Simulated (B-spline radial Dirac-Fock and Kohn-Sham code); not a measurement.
# Th⁺: non-radiative channels of the N1 vacancy

System: the Th⁺ ion, [Rn] 6d1 7s2, inside a Watson sphere of charge -1 and radius 2.4 Å (a model of the Madelung potential; inside it an electron's potential energy is raised by 6.0 eV).

Input of the calculation (task.json; shells as n, l, electrons):

```json
{"items": [{
  "Z": 90,
  "q": 1,
  "cfg": [[1, 0, 2], [2, 0, 2], [2, 1, 6], [3, 0, 2], [3, 1, 6], [3, 2, 10], [4, 0, 2], [4, 1, 6], [4, 2, 10], [4, 3, 14], [5, 0, 2], [5, 1, 6], [5, 2, 10], [6, 0, 2], [6, 1, 6], [6, 2, 1], [7, 0, 2]],
  "A": 232,
  "rrms": 5.7848,
  "watson": [-1, 2.4],
  "do": ["binding", "quiet", "decay"],
  "holes": ["K", "L1", "L2", "L3", "M1", "M2", "M3", "M4", "M5", "N1", "N2", "N3", "N4", "N5", "N6", "N7"]
}]}
```

Run with: `python xray_run.py task.json out`

Level of theory: independent-particle rates on relativistic LDA orbitals of the hole state (multipoles up to L = 3, Coulomb Auger matrix elements, transition energies from Dirac-Fock); a B-spline atomic structure program. Kinetic energies are configuration averages from the vacuum level; the two-hole energies are estimated from single-hole states.

| transition | kinetic energy (eV) | width (meV) | share (%) |
| --- | --- | --- | --- |
| N1-N3O1 | 28.06 | 833 | 5.9 |
| N1-N2O4 | 32.97 | 1300 | 9.1 |
| N1-N2O5 | 40.03 | 2050 | 14.5 |
| N1-N3O2 | 91.35 | 1020 | 7.2 |
| N1-N3O3 | 139.9 | 953 | 6.7 |
| N1-N3O4 | 236.6 | 835 | 5.9 |
| N1-N3O5 | 244.1 | 1050 | 7.4 |
| N1-N5O1 | 320.4 | 453 | 3.2 |
| N1-N6O1 | 656.8 | 381 | 2.7 |
| N1-N7O1 | 666.1 | 494 | 3.5 |

Coster-Kronig rates are the weakest part of this model and often come out 1.5 to 2.5 times too large. The listed channels hold 66 % of the non-radiative rate. Summed by principal shells, of 14.2 eV in all: NNO 78.0 %, NNP 10.6 %, NNN 8.0 %, NOO 2.2 %, NNQ 0.7 %, NOP 0.5 %.
